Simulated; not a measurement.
The numbers below are computed, except where a source is named.
All-electron atom: the thallium ion Tl2+ in [Xe] 4f14 5d10 5f1 (not the ground configuration).

Level of theory: Dirac Kohn-Sham, PBE, spin-unpolarised, spherical densities, point nucleus; open shells fill j = l - 1/2 first (a radial shooting solver on a logarithmic mesh with Libxc functionals).

Energy parts (hartree):
total: -20287.0953
kinetic: 23518.2430
electron-nucleus: -51207.4447
Hartree: 7783.3564
exchange-correlation: -381.2501

Orbitals (lengths in bohr, moments of r in powers of bohr; <r^-3> diverges for s and p1/2):
orbital  occ.  eigenvalue (hartree)      <r>   <r^-3>  small-component weight
1s1/2       2             -3142.593  0.01631        -                9.53e-02
2s1/2       2             -559.7533  0.06805        -                2.19e-02
2p1/2       2             -537.2480  0.05589        -                2.20e-02
2p3/2       4             -461.3226  0.06469    22400                1.94e-02
3s1/2       2             -134.2498   0.1770        -                7.36e-03
3p1/2       2             -124.1234   0.1674        -                7.30e-03
3p3/2       4             -107.2435   0.1835     5261                6.55e-03
3d3/2       4             -90.57804   0.1595    921.9                6.44e-03
3d5/2       6             -86.97425   0.1644    756.6                6.24e-03
4s1/2       2             -30.63474   0.3914        -                2.52e-03
4p1/2       2             -26.27518   0.3931        -                2.42e-03
4p3/2       4             -22.17132   0.4274     1284                2.13e-03
4d3/2       4             -15.06898   0.4333    203.4                1.93e-03
4d5/2       6             -14.30348   0.4444    163.1                1.86e-03
5s1/2       2              -5.66413   0.8779        -                6.61e-04
4f5/2       6              -5.13653   0.4645    35.23                1.49e-03
4f7/2       8              -4.96750   0.4710    33.41                1.46e-03
5p1/2       2              -4.20281   0.9414        -                5.75e-04
5p3/2       4              -3.45944    1.034    228.6                4.84e-04
5d3/2       4              -1.46405    1.318    23.12                3.00e-04
5d5/2       6              -1.37946    1.363    18.01                2.81e-04
5f5/2       1              -0.23324    5.297  0.06973                1.28e-05
5f7/2       0              -0.23299    5.309  0.06728                1.27e-05

The highest occupied level is 5f5/2 at -6.347 eV. Summed over all electrons, <r^2> = 69.68 bohr^2, which gives a Langevin (diamagnetic) susceptibility term of -55.2 x 10^-6 cm^3/mol. The density falls to 0.001 e/bohr^3 at r = 4.01 bohr.

Time and hardware: the run behind this took 0.22 s (wall time) on one thread (processor not recorded).
